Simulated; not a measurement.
Numerical settings for the protactinium ion Pa+, [Rn] 5f2 7s2. All-electron calculation, scalar-relativistic Kohn-Sham, PBE, spin-unpolarised, spherical densities, point nucleus. Program: a radial shooting solver on a logarithmic mesh with Libxc functionals. The defaults (mesh step 0.008 in ln r, mesh end at 40 bohr or more with all orbitals vanishing there, Anderson mixing 0.5 over 9 steps, residual threshold near 1e-9 with the energy settled to 1e-9 hartree or 1e-11 of itself, here a cap of 91 iterations) give E = -27205.715 hartree and 5f at -9.513 eV in 15 iterations. Run on one thread of a shared host, so times are rough (Arm Neoverse V1): 0.22 s of CPU time, 0.22 s wall, 15 iterations on 2686 mesh points. Changes against that run (0 stands for a change within the tolerance of the run):

setting                     iterations  converged  E (mhartree)  e(5f) (meV)  CPU (s)
mesh step in ln r 0.12               4         no      diverged            -     0.01
mesh step in ln r 0.02              15        yes      +0.00133            0      0.1
mesh step in ln r 0.03              15        yes       +0.0122     -0.00303     0.07
mesh end (bohr) 400                 15        yes             0            0     0.22
mesh end (bohr) 5                   14        yes          +260    +2.97e+03     0.19
residual threshold 1e-05            10        yes             0       +0.272     0.17
residual threshold 0.001            10        yes             0       +0.272     0.17
mixing 0.2                          18        yes             0            0     0.26
linear mixing, mixing 0.05          91         no         -12.5        -22.1      1.2
linear mixing, mixing 0.2           89        yes             0            0      0.9
mixing history 2                    20        yes             0            0     0.25
iteration cap 2                      2         no          +185    -7.62e+03     0.05

Settings that end as converged yet miss the energy by more than 1 mhartree: mesh end (bohr) 5 (+0.26 hartree). A mesh that ends early acts as a hard wall.
